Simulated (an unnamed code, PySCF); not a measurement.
# A set of related gas-phase steps

Each structure stands at its B3LYP-D3(BJ)/def2-TZVP stationary point, reached from a drawn start.

(1), CH3O (SMILES C[O]) (charge 0, multiplicity 2):
```
atom    x (Å)    y (Å)    z (Å)
----  -------  -------  -------
C     -0.0385  -0.0395   0.0000
O     -0.0290   1.3230   0.0000
H      1.0283  -0.3400   0.0000
H     -0.4804  -0.4718   0.9088
H     -0.4804  -0.4718  -0.9088
```

(2), CH3O (SMILES [CH2]O) (charge 0, multiplicity 2):
```xyz
5

C     -0.450     0.016     0.077
O      0.793    -0.544     0.032
H     -1.248    -0.683    -0.115
H     -0.559     1.072    -0.136
H      1.464     0.138     0.141
```

(3), H2O (SMILES O) (charge 0, multiplicity 1):
```xyz
3

O      0.00000     0.00000     0.38962
H      0.00000     0.76499    -0.19486
H      0.00000    -0.76499    -0.19486
```

(4), CH5O2 (SMILES C[O].O) (charge 0, multiplicity 2):
```xyz
8

C     -0.722    -0.475    -0.900
O     -0.712     0.845    -0.550
H      0.281    -0.920    -0.834
H     -1.305    -0.990    -0.110
H     -1.205    -0.669    -1.864
O      1.293     0.355     1.439
H      0.639     0.802     0.879
H      1.731     1.050     1.939
```

(5), CH7O3 (SMILES C[O].O.O) (charge 0, multiplicity 2):
```csv
atom,x (Å),y (Å),z (Å)
C,0.0227,-0.7103,-1.4919
O,0.8621,0.3569,-1.4613
H,0.4554,-1.5893,-0.9874
H,-0.8333,-0.4458,-0.8239
H,-0.3488,-0.9538,-2.4932
O,1.0919,0.9571,1.2738
H,1.2482,0.8011,0.3222
H,1.8326,0.5612,1.7425
O,-1.5280,-0.0106,1.1592
H,-2.1551,0.6882,1.3688
H,-0.6478,0.3453,1.3913
```

```csv
step,quantity,PBE/def2-TZVPPD (kJ/mol),r2SCAN/def2-TZVPPD (kJ/mol),B3LYP-D3(BJ)/def2-TZVPPD (kJ/mol),PBE0/def2-TZVPPD (kJ/mol),wB97M-V/def2-TZVPPD (kJ/mol),CCSD(T)/aug-cc-pVDZ (kJ/mol)
(1) → (2),reaction energy,-35.5,-33.3,-30.1,-32.3,-33.9,-32.0
(3) + (1) → (4),reaction energy,-21.2,-22.0,-21.7,-19.0,-20.9,-22.7
(3) + (4) → (5),reaction energy,-39.4,-36.3,-36.7,-33.3,-33.5,-33.7
```

Right side less left side. No zero-point or thermal terms; singlets are restricted closed shells; open shells are unrestricted. One arrangement of each flexible species, with no search for the lowest. No counterpoise correction.

Frozen-core correlation throughout.

Programs: unnamed code (Gaussian orbitals); PySCF for the D3/D4 terms. All values are computed, each at the level named.

At CCSD(T)/aug-cc-pVDZ the steps run from -33.7 ((3) + (4) → (5)) to -22.7 kJ/mol ((3) + (1) → (4)); 3 of 3 are downhill as written. PBE/def2-TZVPPD, r2SCAN/def2-TZVPPD, B3LYP-D3(BJ)/def2-TZVPPD, PBE0/def2-TZVPPD give the same order. No level here is sure enough to rank the others by; between PBE/def2-TZVPPD and CCSD(T)/aug-cc-pVDZ the widest gap is -5.7 kJ/mol, for (3) + (4) → (5).

The steps were written down ahead of the runs, not picked by their results: 3 of 3 stand here.

The unnamed code is a program for electronic structure.
